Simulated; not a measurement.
Reactions of C2H6ClFSi (`FCC[SiH2]Cl`).

Calculated with an electronic-structure code (gas phase, PBE0-D4/def2-TZVP geometries, no zero-point term in ΔE). CCSD(T)/CBS is the MP2 limit (def2-TZVPP, def2-QZVPP) plus CCSD(T) − MP2 in def2-TZVPP, frozen cores. This one scheme is used for every species. Functionals use def2-TZVPP. Elements past krypton have def2 core potentials. For Br, I, Se outer-core shells are correlated without core-valence functions, which leaves a few kJ/mol of doubt a bond. Scalar relativity is left out up to krypton. Each species was taken in one conformer, which may not be the lowest.

```csv
reaction,r2SCAN-D4 (kJ/mol),PBE0-D4 (kJ/mol),CCSD(T)/CBS(def2) (kJ/mol)
`FCC[SiH2]Cl` + HBr → `FCBr` + `C[SiH2]Cl`,11,14,18
`FCC[SiH2]Cl` + `NC[SiH3]` → `[SiH3]CN[SiH2]Cl` + `CCF`,-70,-67,-70
`FCC[SiH2]Cl` + H₂Se → `Cl[SiH2][SeH]` + `CCF`,-62,-63,-62
`FCC[SiH2]Cl` + `BC([SiH3])Cl` → `BC([SiH3])[SiH2]Cl` + `FCCCl`,-34,-35,-36
`FCC[SiH2]Cl` + `CC` → `CCC[SiH2]Cl` + `CF`,16,14,12
`FCC[SiH2]Cl` + `FBBr` → `Cl[SiH2]BBr` + `FCCF`,245,237,245
`FCC[SiH2]Cl` + `Cl[SiH](Cl)I` → `Cl[SiH2][SiH](Cl)Cl` + `FCCI`,129,124,126
`FCC[SiH2]Cl` + CH₃NH₂ → `CNC[SiH2]Cl` + `CF`,52,49,51
`FCC[SiH2]Cl` + `OC(F)(F)F` → `FCCOC(F)(F)F` + `[SiH3]Cl`,86,89,86
`FCC[SiH2]Cl` + CH₃NH₂ → `CN[SiH2]Cl` + `CCF`,-71,-68,-70
```

Largest T1 diagnostic: 0.011, for `BC([SiH3])Cl`.

Wall-clock times of runs on species here (2 to 14 atoms): PBE0-D4/def2-TZVPP single point (27 runs), 0.5 to 7.5 s each on 2 to 4 threads, plus one NVIDIA H100 GPU for one of the runs; PBE0-D4/def2-TZVP vibrational analysis (20 runs), 3.5 s to 4.4 min each on 2 to 4 threads. They ran on various AMD EPYC, Arm Neoverse and Intel Xeon processors (where recorded). Some hosts and some GPUs were shared, and the program was a development build.
